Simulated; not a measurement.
Reactions of GeH$_{12}$Si$_{4}$, SMILES `[SiH3][SiH2][SiH2][SiH2][GeH3]`.

Program: an electronic-structure code. Geometries: PBE0-D4/def2-TZVP. ΔE: electronic, gas phase. CCSD(T)/CBS is the MP2 limit (def2-TZVPP, def2-QZVPP) plus CCSD(T) − MP2 in def2-TZVPP, frozen cores. This one scheme is used for every species. Functionals use def2-TZVPP. def2 core potentials past Kr. For Br, Ga, Ge, Se, Te outer-core shells are correlated without core-valence functions, which leaves a few kJ/mol of doubt a bond. Scalar relativity is left out up to krypton. One conformer a species, not always the lowest.

```csv
reaction,CCSD(T)/CBS(def2) (kJ/mol)
`[SiH3][SiH2][SiH2][SiH2][GeH3]` + `CO[SiH2]N` → `CO[SiH2][NH][GeH3]` + `[SiH3][SiH2][SiH2][SiH3]`,20
`[SiH3][SiH2][SiH2][SiH2][GeH3]` + `[SiH3][GeH2][SiH3]` → `[SiH3][SiH2][SiH2][SiH2][GeH2][SiH3]` + `[SiH3][GeH3]`,-3
`[SiH3][SiH2][SiH2][SiH2][GeH3]` + H₂Se → `[SiH3][SiH2][SeH]` + `[SiH3][SiH2][GeH3]`,-45
`[SiH3][SiH2][SiH2][SiH2][GeH3]` + `[SH][GaH2]` → `[SiH3][GaH][SH]` + `[SiH3][SiH2][SiH2][GeH3]`,-13
`[SiH3][SiH2][SiH2][SiH2][GeH3]` + `OCS` → `OC[S][GeH3]` + `[SiH3][SiH2][SiH2][SiH3]`,?
`[SiH3][SiH2][SiH2][SiH2][GeH3]` + `OC[TeH]` → `OC[Te][GeH3]` + `[SiH3][SiH2][SiH2][SiH3]`,?
`[SiH3][SiH2][SiH2][SiH2][GeH3]` + H₂S → `S[SiH2][GeH3]` + `[SiH3][SiH2][SiH3]`,-36
`[SiH3][SiH2][SiH2][SiH2][GeH3]` + `OCF` → `FCO[SiH2][SiH3]` + `[SiH3][SiH2][GeH3]`,-55
`[SiH3][SiH2][SiH2][SiH2][GeH3]` + SiH₄ → `[SiH3][SiH2][SiH2][SiH3]` + `[SiH3][GeH3]`,?
`[SiH3][SiH2][SiH2][SiH2][GeH3]` + `[OH][Ga]([OH])[Br]` → `[OH][Ga]([Br])[O][SiH3]` + `[SiH3][SiH2][SiH2][GeH3]`,-88
```

Fill in the missing values. (An estimate is asked.)

Computed: `[SiH3][SiH2][SiH2][SiH2][GeH3]` + `OCS` → `OC[S][GeH3]` + `[SiH3][SiH2][SiH2][SiH3]`: -22.8 kJ/mol; `[SiH3][SiH2][SiH2][SiH2][GeH3]` + `OC[TeH]` → `OC[Te][GeH3]` + `[SiH3][SiH2][SiH2][SiH3]`: -38.0 kJ/mol; `[SiH3][SiH2][SiH2][SiH2][GeH3]` + SiH₄ → `[SiH3][SiH2][SiH2][SiH3]` + `[SiH3][GeH3]`: +10.0 kJ/mol.

Largest T1 diagnostic: 0.014, for `[SiH3][SiH2][SiH2][SiH3]`.

Wall times of runs on species here (3 to 20 atoms): PBE0-D4/def2-TZVPP single point (25 runs), 0.25 to 15 s each on 2 to 8 threads, plus one NVIDIA H100 GPU for 3 of the runs; PBE0-D4/def2-TZVP vibrational analysis (18 runs), 2.9 s to 4.4 min each on 2 to 8 threads, plus one NVIDIA H100 GPU for one of the runs. They ran on various AMD EPYC, Arm Neoverse and Intel Xeon processors (where recorded). Some hosts and some GPUs were shared, so the times are rough. The program was a development build.
